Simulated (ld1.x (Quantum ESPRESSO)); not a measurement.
Scattering properties, RRKJ potential for Np

Np (Z = 93), norm-conserving RRKJ (Kleinman–Bylander form), made with ld1.x (Quantum ESPRESSO) 7.5 (LDA (PZ), fully relativistic). Core [Xe] 4f14 5d10, reference 5f4 6s2 6p6 6d0 7s0 7p0 (charge +3). Waves: 6p (bound): rc 2.30 bohr; 6d (bound, empty): rc 2.85 bohr; 5f (bound): rc 1.00 bohr; 6s (bound): rc 1.60 bohr. Local part: the s channel. Core correction: Bessel-smoothed model core inside 0.85 bohr. rho0 = 0.005.

Open shells are filled in proportion to 2j + 1 (rel_dist='average').

The phase is arctan(r·u′/u) with u = r·R(r), unwrapped; energies in Ry, scanned from -7 to 5 Ry. A pole is an energy at which the radial function vanishes at the test radius. The pseudo phase is shifted by a multiple of π to meet the all-electron one at the reference energy, and phase errors are pseudo minus all-electron; the curves can meet again beyond the range given. Levels narrower than the energy grid can be missing from the lists of poles.

```csv
channel,radius (bohr),reference energy (Ry),"poles, all-electron","poles, pseudo",unbroken range about the reference energy with phases within 0.05 rad,phase error 1 Ry above the reference energy (rad)
s,3.12,-5.36,"-5.33, 0.43","-5.33, 0.29",below -1.9,-0.000
p1/2,3.12,-3.99,"-3.90, 1.46","-3.90, 1.30",below -1.3,-0.001
p3/2,3.12,-3.26,"-3.06, 2.37","-3.06, 2.06",below -0.9,-0.002
d3/2,3.12,-1.71,"-1.03, 4.53","-1.04, 4.04",below 0.8,-0.002
d5/2,3.12,-1.64,"-0.89, 4.77","-0.89, 4.16",below 0.9,-0.002
f5/2,3.12,-2.03,"-1.97, 1.94","-1.97, 2.03",below 0.0,+0.002
f7/2,3.12,-1.96,"-1.89, 2.00","-1.89, 2.08",below 3.8,+0.002
```

An occupied level of the Bessel-basis test differs from the generator's by 0.81 Ry, so cutoffs and ghosts were not judged.

Phases in the f5/2 channel:

| E (Ry) | all-electron | pseudo |
| --- | --- | --- |
| -7.00 | 1.439 | 1.439 |
| -6.48 | 1.433 | 1.433 |
| -5.96 | 1.425 | 1.425 |
| -5.44 | 1.417 | 1.417 |
| -4.92 | 1.407 | 1.407 |
| -4.40 | 1.394 | 1.394 |
| -3.88 | 1.377 | 1.377 |
| -3.36 | 1.354 | 1.354 |
| -2.84 | 1.315 | 1.315 |
| -2.32 | 1.194 | 1.194 |
| -1.80 | -1.747 | -1.746 |
| -1.28 | -1.898 | -1.897 |
| -0.76 | -2.090 | -2.086 |
| -0.24 | -2.718 | -2.687 |
| 0.28 | -4.054 | -4.021 |
| 0.80 | -4.476 | -4.462 |
| 1.32 | -4.622 | -4.611 |
| 1.84 | -4.700 | -4.691 |
| 2.36 | -4.759 | -4.747 |
| 2.88 | -4.816 | -4.799 |
| 3.40 | -4.890 | -4.860 |
| 3.92 | -5.025 | -4.954 |
| 4.44 | -5.463 | -5.169 |
| 4.96 | -7.020 | -6.095 |

The calculation behind this needed 3.3 s (wall time) on one thread (processor not recorded).
